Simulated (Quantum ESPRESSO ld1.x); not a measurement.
Results of a calculation; reference values are marked as such.
All-electron atom: Fm89+ in [Ne] 3s1. Level of theory: Dirac Kohn-Sham, PBEsol, spin-unpolarised, spherical densities, point nucleus (ld1.x of Quantum ESPRESSO 7.5).

Unscreened Slater integrals over Kohn-Sham orbitals (cm^-1). Large and small components are both included.

integral              value
F0(3s1/2,3s1/2)     1645100
F0(3s1/2,2p3/2)     2127100
G1(3s1/2,2p3/2)      228100
F0(3s1/2,2p1/2)     2238600
G1(3s1/2,2p1/2)      231650
F0(3s1/2,2s1/2)     2150800
G0(3s1/2,2s1/2)      229880
F0(3s1/2,1s1/2)     2648900
G0(3s1/2,1s1/2)      210930
F0(2p3/2,2p3/2)     4001300
F2(2p3/2,2p3/2)     1898300
F0(2p3/2,2p1/2)     4459700
G2(2p3/2,2p1/2)     1759100
F0(2p3/2,2s1/2)     4014700
G1(2p3/2,2s1/2)     2279300
F0(2p3/2,1s1/2)     5475900
G1(2p3/2,1s1/2)      828110
F0(2p1/2,2p1/2)     5198200
F0(2p1/2,2s1/2)     4510200
G1(2p1/2,2s1/2)     2148900
F0(2p1/2,1s1/2)     7398700
G1(2p1/2,1s1/2)     1092800
F0(2s1/2,2s1/2)     4110700
F0(2s1/2,1s1/2)     6134500
G0(2s1/2,1s1/2)      877820
F0(1s1/2,1s1/2)  1.7774e+07

The calculation behind this took 0.56 s of wall time on one thread (processor not recorded).
